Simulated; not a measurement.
Isolated molecules relaxed with PBE0-D4/def2-TZVP; ΔE leaves out vibrations. CBS: MP2 limit from def2 TZ/QZ plus the TZ coupled-cluster correction, frozen cores. DFT in def2-TZVPP. Elements past krypton have def2 core potentials. For I outer-core shells are correlated without core-valence functions, which leaves a few kJ/mol of doubt a bond. Each species was taken in one conformer, which may not be the lowest.

Reaction (ligand exchange at the Al–O bond): `[CH3][Al]([Cl])[O][SiH3]` + HI → `[CH3][Al]([Cl])[I]` + `O[SiH3]`

CCSD(T)/CBS gives +6.6 kJ/mol.

Q: Another level gave +0.5 kJ/mol. Which?
A. r2SCAN0/def2-TZVPP
B. PBE0/def2-TZVPP
C. BHLYP/def2-TZVPP
D. CAM-B3LYP/def2-TZVPP

A: B. PBE0 0.5, CAM-B3LYP 21.1, BHLYP 16.7, r2SCAN0 6.2 kJ/mol.

Largest T1 diagnostic among the species: 0.011.

Leaving LDA and LC-ωPBE aside and taking each functional with its dispersion term where it has one, the values, not all of them listed here, spread over 21.4 kJ/mol, from HSE06-D4 to CAM-B3LYP-D4. LDA lies +4.8 kJ/mol from PBE without D4. At CCSD(T), def2-SVP lies +14.5 kJ/mol from the extrapolated value and def2-TZVPP +7.7 kJ/mol.

CCSD(T)/CBS has its own doubt, a few kJ/mol and more with outer-core shells, so smaller differences from it don't rank the levels.

Wall times of runs on species here (2 to 11 atoms): CCSD(T)/def2-SVP single point (4 runs), 0.35 to 7 s each; CAM-B3LYP-D4/def2-TZVPP single point (4 runs), 0.45 to 5.5 s each; PBE0-D4/def2-TZVP relaxation (4 runs), 2 s to 2.9 min each; PBE0-D4/def2-TZVP vibrational analysis (4 runs), 3.6 s to 3.7 min each. They ran on 2 to 4 threads (processor not recorded). The program was a development build.
